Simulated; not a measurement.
C4H5 (SMILES [CH2]C#CC), doublet, geometry from GFN2-xTB; PBE/6-31G* run with an electronic-structure code.

This input is right and runs as meant.

The input:
Input:
```yaml
crystal:
  periodic: [false, false, false]
  atoms:
    - {symbol: C, position_ang: [-0.01669866, -0.14473260, 2.05451619]}
    - {symbol: C, position_ang: [-0.00572650, -0.05021694, 0.70569704]}
    - {symbol: C, position_ang: [0.00420741, 0.03413279, -0.51310411]}
    - {symbol: C, position_ang: [0.01585773, 0.13725248, -1.95067878]}
    - {symbol: H, position_ang: [-0.94506085, -0.19981979, 2.59400011]}
    - {symbol: H, position_ang: [0.90273351, -0.16585290, 2.61141141]}
    - {symbol: H, position_ang: [-0.00059800, 1.18728795, -2.25276024]}
    - {symbol: H, position_ang: [0.91722312, -0.32377874, -2.35724285]}
    - {symbol: H, position_ang: [-0.86013765, -0.35645090, -2.37399048]}
basis:
  gaussian:
    orbitals: 6-31G*
hamiltonian:
  xc: pbe
magnetization: {spin_polarized: true, initial_magnetization: 1}
```

It converges to -155.10704 Eh.

Edit:
```diff
   xc: pbe
-magnetization: {spin_polarized: true, initial_magnetization: 1}
+magnetization: {spin_polarized: true, initial_magnetization: 2}
```

### Question
What does the program do after this edit?

### Answer
initial_magnetization was given the multiplicity, not the unpaired electrons. The program stops before any SCF cycle: `Error: a molecule whose nuclei and cores have a total charge of 29 cannot have a net charge of 0 together with 2 unpaired electrons`.

Edit:
```diff
   xc: pbe
-magnetization: {spin_polarized: true, initial_magnetization: 1}
```

### Question
Predict the outcome of the edited job.

### Answer
The magnetization block was left out for an open shell. The run ends without an error, but with the result of another method (restricted open-shell): -155.10519 Eh against -155.10704 Eh for the correct input (1.16 kcal/mol). Signs: <S^2> 0.75 in place of 0.76.

Edit:
```diff
   atoms:
-    - {symbol: C, position_ang: [-0.01669866, -0.14473260, 2.05451619]}
+    - {symbol: C, position: [-0.01669866, -0.14473260, 2.05451619]}
```

### Question
What does the program do after this edit?

### Answer
position was typed without its unit. The program stops before any SCF cycle: `Error: invalid value for 'crystal.atoms': an atom of a molecule in open space has symbol and position_ang alone`.

Edit:
Input:
```diff
   gaussian:
-    orbitals: 6-31G*
+    orbital: 6-31G*
 hamiltonian:
```

### Question
Predict the outcome of the edited job.

### Answer
A key is misspelt. The program stops before any SCF cycle: `Error: YAML parse error: error: line 15 column 5: unknown field 'orbital', expected one of orbitals, fitting, final_grid, nuclear_model, ghost_atoms, point_charges, symmetry_tolerance_ang, pivot_positions_ang, initial_orbitals, maximum_overlap, occupation`.
